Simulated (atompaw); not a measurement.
antimony PAW (atompaw): all-electron and pseudo phase curves

antimony, PAW, made with atompaw 4.2.0.5 (PBE, scalar-relativistic). Core [Kr] 4d10, reference 5s2 5p0 (charge +3). Waves: 5s (bound): rc 2.10 bohr; 5s channel at -2.45 Ry: rc 2.10 bohr; 5p (bound, empty): rc 1.95 bohr; 5p channel at -1.65 Ry: rc 2.10 bohr; 5d channel at 0.15 Ry: rc 1.75 bohr; 5d channel at 1.1 Ry: rc 2.10 bohr. Local part: troulliermartins scheme with l = 3 at 0 Ry, radius 2.05 bohr. Core correction: smooth core density matched at 1.10 bohr. Augmentation charge: sinc compensation charge, radius 1.70 bohr; PAW radius 2.10 bohr; waves and projectors: custom rrkj vanderbiltortho.

The phase is arctan(r·u′/u) with u = r·R(r), unwrapped; energies in Ry, scanned from -5 to 5 Ry. A pole is an energy at which the radial function vanishes at the test radius. The pseudo phase is shifted by a multiple of π to meet the all-electron one at the reference energy, and phase errors are pseudo minus all-electron; the curves can meet again beyond the range given. Levels narrower than the energy grid can be missing from the lists of poles.

Q: For each channel, where are the poles, and over which energies does the pseudopotential scatter like the atom?

A:

```tsv
channel	radius (bohr)	reference energy (Ry)	poles, all-electron	poles, pseudo	unbroken range about the reference energy with phases within 0.05 rad	phase error 1 Ry above the reference energy (rad)
s	2.12	-2.86	0.01	0.01	below 3.8	-0.000
p	2.12	-2.12	1.78	-4.54, 1.89	-4.4 to 4.9	+0.000
d	2.12	0.15	-4.42, 4.81	4.36	-3.8 to 5.0	-0.000
```

Note: ghost states, extra bound levels that the all-electron valence spectrum of the same l lacks: s at -181.0 eV, d at -73.7 eV, p at -61.7 eV. A true bound ghost makes a file unfit for plane-wave use.

Phases in the s channel:

```
E (Ry)  all-electron  pseudo
 -5.00         1.120   1.120
 -4.52         1.009   1.009
 -4.04         0.803   0.803
 -3.56         0.366   0.366
 -3.08        -0.395  -0.395
 -2.60        -0.964  -0.965
 -2.12        -1.232  -1.232
 -1.64        -1.371  -1.371
 -1.16        -1.455  -1.455
 -0.68        -1.512  -1.512
 -0.20        -1.555  -1.555
  0.28        -1.589  -1.590
  0.76        -1.620  -1.621
  1.24        -1.647  -1.649
  1.72        -1.674  -1.678
  2.20        -1.702  -1.708
  2.68        -1.733  -1.744
  3.16        -1.769  -1.788
  3.64        -1.812  -1.849
  4.12        -1.870  -1.945
  4.60        -1.954  -2.128
```

Run time: the atompaw run behind this needed 1.3 s on one thread (processor not recorded).
